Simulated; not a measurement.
Calculation: PBE/cc-pVTZ // B3LYP-D3(BJ)/def2-TZVP.

Input:
```yaml
crystal:
  periodic: [false, false, false]
  atoms:
    - { symbol: C, position_ang: [-0.109793, 0.009776, 0.22409] }
    - { symbol: S, position_ang: [1.479416, -0.131735, 0.403077] }
    - { symbol: H, position_ang: [-0.595744, 0.974974, 0.09115] }
    - { symbol: H, position_ang: [-0.773875, -0.853015, 0.227505] }
basis:
  gaussian: { orbitals: cc-pVTZ }
hamiltonian:
  xc: pbe
```

Output:

```
WARN dft: RAYON_NUM_THREADS=2 ignored (pool sized by the plan → 2); use --threads N
Functional definition: PBE
552 factors; their error is unknown
mean field evaluation 1: about -11891.0176 eV, gradient 5.6e1 eV
mean field evaluation 2: about -11867.8717 eV, gradient 9.6e1 eV
mean field evaluation 4: about -11898.4926 eV, gradient 7.3e0 eV
mean field evaluation 8: about -11898.6371 eV, gradient 1.5e-1 eV
mean field evaluation 16: about -11898.6371 eV, gradient 6.7e-6 eV
mean field -11898.63708322 eV, -437.2668476225 hartree, gradient 6.7e-6 eV, S^2 0.000000; 0 other end points of the search recorded, 0 dependent functions left out
reference -11898.63710895 eV, -437.2668485681 hartree; 12, 12 occupied and 80, 80 virtual orbitals, 552 factors
Total energy: -11898.63710895 eV, -437.2668485681 hartree
```
